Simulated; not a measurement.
Rn35+, 51 electrons, occupied as [Kr] 4d9 4f5 5d1 (not the ground configuration). All-electron calculation, scalar-relativistic Kohn-Sham, MS2 meta-GGA, spin-polarised, spherical densities, finite nucleus; open shells are filled with parallel spins first (spin-orbit coupling, left out, can overturn this in heavy ions); meta-GGA in the generalised Kohn-Sham scheme; Fermi nuclear charge, rms radius 5.6915 fm. Program: a radial shooting solver on a logarithmic mesh with Libxc functionals.

Local quantities along the radius. ELF = 1/(1 + alpha^2) is the electron localisation function; alpha = (tau - tau_W)/tau_unif compares the Pauli kinetic energy density with that of the uniform gas (summed over spins); s = |grad rho|/(2 (3 pi^2)^(1/3) rho^(4/3)) is the reduced gradient; 4 pi r^2 rho is in e/bohr. tau is taken from the large components.

r (bohr)	ELF	alpha	s	4 pi r^2 rho
0.000863	1.000	0.02093	0.9906	12.70
0.001124	0.999	0.02284	0.8689	18.33
0.001452	0.999	0.02551	0.7783	25.82
0.00189	0.999	0.02955	0.7093	36.10
0.002442	0.999	0.03544	0.6631	48.85
0.003179	0.998	0.04496	0.6347	64.79
0.00414	0.996	0.06077	0.6248	82.67
0.005348	0.992	0.08764	0.6326	99.89
0.006963	0.981	0.1401	0.6584	114.3
0.008995	0.944	0.2434	0.6972	121.3
0.01171	0.820	0.4691	0.7345	119.6
0.01525	0.550	0.9044	0.7159	111.7
0.0197	0.350	1.362	0.5701	107.5
0.02565	0.386	1.262	0.3548	118.0
0.03314	0.600	0.8173	0.2802	142.9
0.04315	0.739	0.5936	0.3480	164.2
0.05618	0.659	0.7196	0.4553	157.5
0.07258	0.405	1.211	0.4398	134.7
0.0945	0.408	1.205	0.2427	134.6
0.1221	0.666	0.7086	0.2523	153.3
0.159	0.685	0.6777	0.4490	133.8
0.207	0.321	1.456	0.5041	85.58
0.2674	0.413	1.192	0.1907	78.60
0.3482	0.742	0.5889	0.3367	82.55
0.4497	0.672	0.6987	0.7314	48.58
0.5856	0.222	1.872	1.412	14.14
0.7625	0.064	3.817	1.986	3.288
0.985	0.037	5.123	3.742	0.7558
1.283	0.003	19.41	12.25	0.06324
1.657	0.000	217.3	60.64	0.001269

On this mesh the ELF has minima near r = 0.022, 0.082, 0.24 bohr, which separate the shells, and maxima near 0.043 (0.74), 0.14 (0.72), 0.40 (0.75).

Self-consistent cycle (total energy in hartree, residual of the potential): 1: -22671.80401, 1e+02; 2: -22782.65497, 7e+01; 3: -22855.32996, 2e+00; 4: -22855.67691, 7e-01; 5: -22855.58627, 4e-02; 6: -22855.59108, 1e-02; 7: -22855.59176, 1e-03; 8: -22855.59180, 2e-05; 9: -22855.59180, 8e-06.

Timing: the run behind this needed 0.23 s (wall time) on one thread (processor not recorded).
